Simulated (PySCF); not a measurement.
Geometry (Å), X unknown:
```csv
atom,x,y,z
X1,0.01,-0.01,0.00
H2,0.03,0.00,1.67
H3,-0.01,-0.01,-1.66
C4,1.94,-0.02,-0.04
O5,3.08,-0.03,-0.06
C6,-1.93,0.00,0.01
O7,-3.06,0.01,0.01
C8,0.02,1.93,0.02
O9,0.03,3.06,0.03
C10,0.00,-1.94,0.02
O11,-0.01,-3.08,0.04
```

Total charge 0, multiplicity 1, PBE0-D3(BJ)/def2-SVP geometry.

GIAO shieldings of the other atoms, PBE0, x2c-TZVPall-2c with free s on X and pcSseg-1 elsewhere, two-component X2C with screened spin–orbit coupling, gas phase (PySCF).

| atoms | spin-free (ppm) | with spin–orbit (ppm) |
| --- | --- | --- |
| O5/O7/O9/O11 | -97.5 | -96.7 |
| C4/C6/C8/C10 | -35.4 | -23.7 |
| H2/H3 | 33.58 | 35.98 |

The difference holds spin–orbit coupling.

What is X, and roughly what is its own shielding with spin–orbit coupling?

## Answers

X is ruthenium (Ru); σ = 1402 ppm at X1. The compound is SMILES [H][Ru]([H])(<-[C-]#[O+])(<-[C-]#[O+])(<-[C-]#[O+])<-[C-]#[O+], C₄H₂O₄Ru.

Time and hardware: of two timed runs behind this (inputs of 11 atoms), the shorter took 96 s of wall time and the longer 5.2 min, on one thread of Arm Neoverse V2. The hosts were shared with other jobs.
